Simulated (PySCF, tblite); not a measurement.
Isomers of C3H13N2Si2 (doublet state), one GFN2-xTB conformer each. Single-point energies are computed at B3LYP/pcH-1 (PySCF, gas phase, no added dispersion term), electronic only. GFN2-xTB treats the open shell by occupation alone, and not every SCF solution was tested for stability.

Question: Rank them by B3LYP/pcH-1 energy, lowest first (kcal/mol).
A. `[CH3:1][NH:2][SiH2:3][CH:4][CH2:5][SiH2:6][NH2:7]` (doublet state) with C1–N2–Si3–C4 174°, N2–Si3–C4–C5 -84°, Si3–C4–C5–Si6 91°, C4–C5–Si6–N7 -67°, C5–Si6–N7–H 179° and 37°
B. `[CH3:1][NH:2][SiH2:3][CH2:4][CH2:5][SiH2:6][NH:7]` (doublet state) with C1–N2–Si3–C4 -52°, N2–Si3–C4–C5 -168°, Si3–C4–C5–Si6 -179°, C4–C5–Si6–N7 171°, C5–Si6–N7–H 95°
C. `[CH3:1][N:2][SiH2:3][CH2:4][CH2:5][SiH2:6][NH2:7]` (doublet state) with C1–N2–Si3–C4 -103°, N2–Si3–C4–C5 -168°, Si3–C4–C5–Si6 -179°, C4–C5–Si6–N7 -174°, C5–Si6–N7–H 177° and -44°

Answer: A (0.0), C (14.8), B (24.3).

GFN2-xTB itself gives, in the same order: 0.0, 1.2, 6.5. Both levels put the same isomer lowest; measured from each level's own lowest isomer, the values differ by up to 17.8 kcal/mol (CN[SiH2]CC[SiH2][NH]: 6.5 against 24.3).

Question: What happens when harmonic zero-point energies from GFN2-xTB frequencies are added?

Answer: 
| SMILES | ZPE (kcal/mol) | electronic (kcal/mol) | with ZPE (kcal/mol) |
| --- | --- | --- | --- |
| CN[SiH2][CH]C[SiH2]N | 96.3 | 0.0 | 0.0 |
| C[N][SiH2]CC[SiH2]N | 95.9 | 14.8 | 14.4 |
| CN[SiH2]CC[SiH2][NH] | 96.5 | 24.3 | 24.4 |

The zero-point energies span 0.6 kcal/mol. The order is unchanged.

Wall times with 20 atoms in the input: PySCF (3 runs), 2 to 2.5 min each. They ran on one thread of Arm Neoverse V1 or Arm Neoverse V2. The times give a sense of scale. The hosts were shared, so the times are rough.
